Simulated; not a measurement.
`CCCCOS(=O)OCCCC`. The species carries charge 0 and has multiplicity 1. All single points use the PBE0-D4/def2-TZVP geometry. It is one conformer, not always the lowest.

```xyz
30

C    -0.040    3.846   -0.477
C     0.194    2.406   -0.056
C     0.491    2.273    1.429
C     0.716    0.848    1.872
O     1.891    0.359    1.212
S     2.321   -1.165    1.593
O     3.550   -1.336    0.856
O     1.148   -1.965    0.835
C     1.131   -1.927   -0.607
C    -0.163   -2.544   -1.073
C    -1.401   -1.762   -0.664
C    -2.685   -2.390   -1.177
H     0.838    4.463   -0.270
H    -0.885    4.284    0.061
H    -0.252    3.921   -1.546
H     1.027    1.984   -0.626
H    -0.687    1.800   -0.301
H    -0.345    2.674    2.013
H     1.371    2.869    1.690
H     0.856    0.791    2.957
H    -0.140    0.220    1.601
H     1.214   -0.887   -0.935
H     1.999   -2.476   -0.977
H    -0.227   -3.571   -0.696
H    -0.116   -2.617   -2.166
H    -1.435   -1.691    0.427
H    -1.315   -0.736   -1.039
H    -2.805   -3.407   -0.793
H    -3.562   -1.815   -0.872
H    -2.689   -2.449   -2.269
```

Question: What is the dipole moment at PBE/def2-TZVPP? (Best estimate.)

Answer: Computed: 3.52 D, with components (-3.34, 1.03, -0.36) D in this frame, pointing from negative to positive charge.

Question: And with r2SCAN, B3LYP, ωB97M-V? (An estimate is asked.)

Answer: Computed: r2SCAN 3.66 D, B3LYP 3.67 D, ωB97M-V 3.68 D.

Question: Give the Mulliken charges with PBE, B3LYP, ωB97M-V in def2-TZVPP. (Estimate.)

Answer: the program gave:
| atom | PBE | B3LYP | ωB97M-V |
| --- | --- | --- | --- |
| C1 | -0.26 | -0.26 | -0.32 |
| C2 | -0.08 | -0.08 | -0.15 |
| C3 | -0.09 | -0.08 | -0.15 |
| C4 | -0.06 | -0.05 | -0.14 |
| O5 | -0.24 | -0.31 | -0.29 |
| S6 | 0.53 | 0.67 | 0.68 |
| O7 | -0.40 | -0.46 | -0.47 |
| O8 | -0.25 | -0.32 | -0.31 |
| C9 | -0.08 | -0.06 | -0.15 |
| C10 | -0.08 | -0.08 | -0.14 |
| C11 | -0.08 | -0.07 | -0.15 |
| C12 | -0.26 | -0.26 | -0.32 |
| H13 | 0.08 | 0.08 | 0.10 |
| H14 | 0.07 | 0.07 | 0.10 |
| H15 | 0.08 | 0.08 | 0.11 |
| H16 | 0.08 | 0.08 | 0.10 |
| H17 | 0.05 | 0.05 | 0.07 |
| H18 | 0.05 | 0.05 | 0.09 |
| H19 | 0.06 | 0.06 | 0.10 |
| H20 | 0.10 | 0.11 | 0.14 |
| H21 | 0.09 | 0.10 | 0.13 |
| H22 | 0.09 | 0.11 | 0.14 |
| H23 | 0.12 | 0.13 | 0.16 |
| H24 | 0.06 | 0.06 | 0.10 |
| H25 | 0.06 | 0.06 | 0.09 |
| H26 | 0.07 | 0.07 | 0.09 |
| H27 | 0.05 | 0.05 | 0.08 |
| H28 | 0.08 | 0.08 | 0.10 |
| H29 | 0.08 | 0.08 | 0.11 |
| H30 | 0.07 | 0.07 | 0.10 |

B3LYP here is the variant with VWN-RPA as its local correlation; programs differ in this.

Wall-clock times of runs on this molecule (30 atoms): PBE0-D4/def2-TZVPP single point, 2.5 s; B97M-V/def2-TZVPP single point, 3.4 s; wB97M-V/def2-TZVPP single point, 4.9 s; PBE0-D4/def2-TZVP relaxation, 64 s. They ran on one NVIDIA H100 GPU, with 11 threads of AMD EPYC 7R13. The hosts were shared with other jobs. The program was a development build.
